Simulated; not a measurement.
Input (B3LYP/def2-TZVPD):

Input:
```yaml
crystal:
  periodic: [false, false, false]
  atoms:
    - {symbol: F, position_ang: [-1.17643994, -0.00568529, -0.08249748]}
    - {symbol: B, position_ang: [0.14184000, 0.35971988, 0.20792032]}
    - {symbol: O, position_ang: [1.23484493, -0.21842897, -0.03714054]}
basis:
  gaussian:
    orbitals: def2-TZVPD
hamiltonian:
  xc: {name: B3LYP}
total_charge: -1
magnetization: {spin_polarized: true, initial_magnetization: 1}
output: {forces: true}
```

Output:

```
Functional definition: B3LYP
integrals: 0.02 GiB planned
546 factors; their error is unknown
mean field: 0.36 GiB planned
mean field evaluation 1: about -5441.1232 eV, gradient 3.3e1 eV
mean field evaluation 2: about -5424.8618 eV, gradient 7.7e1 eV
mean field evaluation 4: about -5444.8760 eV, gradient 3.4e0 eV
mean field evaluation 8: about -5444.9197 eV, gradient 6.9e-2 eV
mean field evaluation 16: about -5444.9333 eV, gradient 4.9e-5 eV
mean field -5444.93329072 eV, -200.0976077255 hartree, gradient 1.1e-5 eV, S^2 0.753067; 0 other end points of the search recorded, 0 dependent functions left out
the calculation of the forces begins
reference -5444.93347552 eV, -200.0976145169 hartree; 12, 11 occupied and 105, 106 virtual orbitals, 546 factors
Total energy: -5444.93347552 eV, -200.0976145169 hartree
Atom 0 at    -1.176440    -0.005685    -0.082497 Å, force     0.163091     0.187883     0.114602 eV/Å
Atom 1 at     0.141840     0.359720     0.207920 Å, force    -0.081706    -0.403015    -0.227737 eV/Å
Atom 2 at     1.234845    -0.218429    -0.037141 Å, force    -0.081385     0.215132     0.113135 eV/Å
Dipole moment:    -0.415170    -0.181496    -0.128085 e Å
```
